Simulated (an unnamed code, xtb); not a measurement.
## C2F2Si: 5 structures ranked

5 gas-phase structures of C2F2Si, found in a search over its isomers (lower ones may exist). Each was relaxed with GFN2-xTB:

A. a triplet given by its coordinates
B. `[C]=C=[Si](F)F`, a singlet
C. `FC#C[Si]F`, a singlet
D. `FC(F)=C=[Si]`, a singlet
E. a singlet given by its coordinates

E (Å):

```xyz
5

C     0.6629   -0.3180   -0.2006
C    -0.5631    0.0316   -0.5987
F     1.3887   -0.1220    0.9159
F    -1.5782    0.7223   -0.0469
Si    0.3194   -0.9682   -1.9533
```

Close contacts (Å): C1–C2 1.34, C1–F3 1.35, C1–Si5 1.90, C2–F4 1.35, C2–Si5 1.90.

A (Å):

| atom | x (Å) | y (Å) | z (Å) |
| --- | --- | --- | --- |
| C | -1.6991 | 0.3128 | -3.3383 |
| C | -1.3423 | 0.6522 | -2.2316 |
| F | 0.0514 | 2.2784 | -0.3608 |
| F | -0.6823 | 0.0808 | 0.4699 |
| Si | -0.1216 | 0.7678 | -0.8641 |

Close contacts (Å): C1–C2 1.21, C2–Si5 1.84, F3–Si5 1.60, F4–Si5 1.60.

Problem. Estimate their order in r2SCAN-D4/def2-SVP energy at these geometries, lowest first.

Solution. Calculated order at r2SCAN-D4/def2-SVP: B (0.000), C (0.232), E (0.980), A (1.017), D (1.078) eV. Less than 1 kcal/mol parts E and A, so the order within that pair means little.

Energies above the lowest of each column, in eV; the last columns are at B3LYP/6-31G* geometries and were run for some of them only (a dash: not run or not comparable):

```
structure  GFN2-xTB  HF/STO-3G  r2SCAN-D4/def2-SVP  B3LYP/6-31G*  CCSD(T)/def2-TZVP
        B     0.000      2.477               0.000         0.000              0.000
        C     0.137      0.000               0.232         0.392              0.802
        E     2.099      0.265               0.980         1.347              1.984
        A         –      1.368               1.017             –                  –
        D     1.648      1.611               1.078             –                  –
```

CCSD(T)/def2-TZVP puts B lowest of those it was run on; HF/STO-3G picks C. Frequencies (B3LYP/6-31G*) were run for B, C, E alone. GFN2-xTB has no spin polarisation and isn't compared across spin states. Open shells are spin-unrestricted, some with notable spin contamination.

Over these structures GFN2-xTB departs from r2SCAN-D4/def2-SVP by 0.446 eV on average once a common shift is removed. The r2SCAN-D4/def2-SVP energy: about 4.4 s on a shared host (unnamed code, xtb 6.7.1 (Pople sets with spherical d functions)).
